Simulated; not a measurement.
Species: Rn9+. Configuration: [Xe] 4f14 5d9.

Calculated with a radial shooting solver on a logarithmic mesh with Libxc functionals: non-relativistic Kohn-Sham, LB94 model potential, spin-polarised, spherical densities, point nucleus; open shells are filled with parallel spins first (spin-orbit coupling, left out, can overturn this in heavy ions); relativity is left out, which matters for an element this heavy.

Energy parts (hartree):
part                   energy
kinetic            21886.4093
electron-nucleus  -51623.9008
Hartree             8274.4169
(The LB94 potential has no energy functional, so no total or exchange-correlation energy is given.)

Orbitals (lengths in bohr, moments of r in powers of bohr; <r^-3> diverges for s and p1/2):
orbital	occ.	eigenvalue (hartree)	<r^-3>
1s down	1	-3219.786	-
1s up	1	-3219.786	-
2s up	1	-553.7898	-
2s down	1	-553.7868	-
2p up	3	-534.8192	22880
2p down	3	-534.8177	22880
3s up	1	-139.1807	-
3s down	1	-139.1797	-
3p up	3	-129.9722	5092
3p down	3	-129.9704	5092
3d up	5	-112.7144	919.5
3d down	5	-112.7105	919.5
4s up	1	-36.49368	-
4s down	1	-36.49030	-
4p up	3	-32.35360	1252
4p down	3	-32.35031	1251
4d up	5	-24.66380	205.2
4d down	5	-24.66082	205.2
4f up	7	-14.13284	50.13
4f down	7	-14.13090	50.12
5s up	1	-10.71715	-
5s down	1	-10.70757	-
5p up	3	-9.21379	275.0
5p down	3	-9.20223	276.1
5d up	5	-6.65002	35.78
5d down	4	-6.63497	35.95
6s up	0	-4.73768	-
6s down	0	-4.72480	-
6p up	0	-4.20928	75.58
6p down	0	-4.19765	75.30

The highest occupied level is 5d down at -180.55 eV. The spin density at the nucleus is -0.687 e/bohr^3 (1s 0.029, 2s -0.282, 3s 0.155, 4s 0.534, 5s -1.124). The density falls to 0.001 e/bohr^3 at r = 2.39 bohr. For comparison, the ionisation energy in NIST's Atomic Spectra Database is 174 eV (theoretical). In exact Kohn-Sham theory the highest level is minus the ionisation energy, but local and semilocal functionals leave it too shallow, through self-interaction and a potential that decays too fast; potentials with the right tail come closer. The electron density at the nucleus is 4.58e+05 e/bohr^3. Summed over all electrons, <r^2> = 24.05 bohr^2, which gives a Langevin (diamagnetic) susceptibility term of -19.1 x 10^-6 cm^3/mol. Spin moment in Bohr magnetons: 1.

Run time: the calculation behind this took 0.27 s of wall time on one thread (processor not recorded).
